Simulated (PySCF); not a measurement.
F₄Se, charge +1, doublet, geometry from GFN2-xTB (a state made from the parent by changing its charge; the spin is typed, not shown lowest); M06L/STO-3G (PySCF).

A correct input:

Here is a job for PySCF.
```python
from pyscf import gto, scf, dft

mol = gto.M(
    atom='''
Se    0.001759    0.000731    0.275805
F     0.733330    1.013486   -0.796471
F     1.483986   -1.077010    0.261507
F    -0.743397   -1.017666   -0.781672
F    -1.480565    1.078430    0.274707
''',
    basis='sto-3g',
    charge=1,
    spin=1,
    verbose=4,
)

mf = dft.UKS(mol)
mf.xc = 'm06l'
mf.kernel()
```

It converges to -2768.04026 Eh.

Edit:
```diff
 mf = dft.UKS(mol)
-mf.xc = 'm06l'
+mf0 = mf
+mf = mf0.density_fit(auxbasis='def2-universal-jkfit')
+mf0.xc = 'm06l'
 mf.kernel()
```

Question: What happens when this is run?

Answer: xc was set on the first object after density_fit() had made a second one. The run ends without an error, but with the wrong result: -2761.76782 Eh against -2768.04026 Eh for the correct input (6.27 Eh). Signs: functional in use LDA,VWN in place of m06l; <S^2> 0.75 in place of 0.76.

Edit:
```diff
     atom='''
-Se    0.001759    0.000731    0.275805
-F     0.733330    1.013486   -0.796471
-F     1.483986   -1.077010    0.261507
-F    -0.743397   -1.017666   -0.781672
-F    -1.480565    1.078430    0.274707
+Se    0.00175924    0.00073057    0.27580486
+F     0.73333040    1.01348604   -0.79647137
+F     1.48398562   -1.07701007    0.26150674
+F    -0.74339671   -1.01766635   -0.78167169
+F    -1.48056534    1.07843043
 ''',
```

Question: Predict the outcome of the edited job.

Answer: The z coordinate of atom 5 was lost. The program stops before any SCF cycle: `ValueError: Coordinates error in F    -1.48056534    1.07843043`.

Edit:
```diff
     charge=1,
-    spin=1,
+    spin=2,
 )
```

Question: What happens when this is run?

Answer: spin was given the multiplicity 2S+1, but PySCF reads 2S. The program stops before any SCF cycle: `RuntimeError: Electron number 69 and spin 2 are not consistent`.

Edit:
```diff
     charge=1,
-    spin=1,
+    spin=3,
 )
```

Question: Predict the outcome of the edited job.

Answer: The spin was typed as 3, another state of the same parity. The run doesn't converge: `SCF not converged.`.
